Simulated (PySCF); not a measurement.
A GIAO shielding run with PySCF 2.14 (density fitting, non-relativistic, gas phase) on `C1[C@H](C(F)(F)F)CN([SiH3])C1`, C5H10F3NSi:

```
$ OMP_NUM_THREADS=1 python probes_run.py task.json out

{"job": {"kind": "nmr", "xc": "PBE0", "basis": "pcSseg-1"}, "charge": 0, "multiplicity": 1}
F     -2.832819     1.205087     0.761656
C     -1.862257     0.305470     1.004212
F     -0.967782     0.923766     1.786831
F     -2.423666    -0.654537     1.759477
C     -1.266083    -0.249597    -0.272174
C     -0.606667     0.857243    -1.114667
C      0.782686     0.278883    -1.425538
N      1.107161    -0.534669    -0.279304
Si     2.255305    -0.066475     0.920269
C     -0.110043    -1.237844     0.031642
H     -2.083003    -0.743739    -0.802630
H     -0.504358     1.769595    -0.525933
H     -1.175293     1.085034    -2.013428
H      1.533034     1.047746    -1.590690
H      0.724966    -0.359020    -2.317988
H      3.413695     0.359771     0.136053
H      1.843324     1.011881     1.827118
H      2.497387    -1.294151     1.676277
H     -0.211420    -2.109603    -0.627916
H     -0.119315    -1.584162     1.063698
```

Hardware: 1 thread of an Arm Neoverse V1, shared host. The job also computes population analyses, field gradients, ring-centre shieldings.

Task: How large is the calculation?

Result: 88 electrons, 227 basis functions and 1195 auxiliary functions.

Task: How long does it take, and how much memory does it need?

Result: 84 s of wall time, with 14 SCF cycles and 4 response iterations; peak memory 1 GiB. Times on a shared host scatter by some tens of per cent.
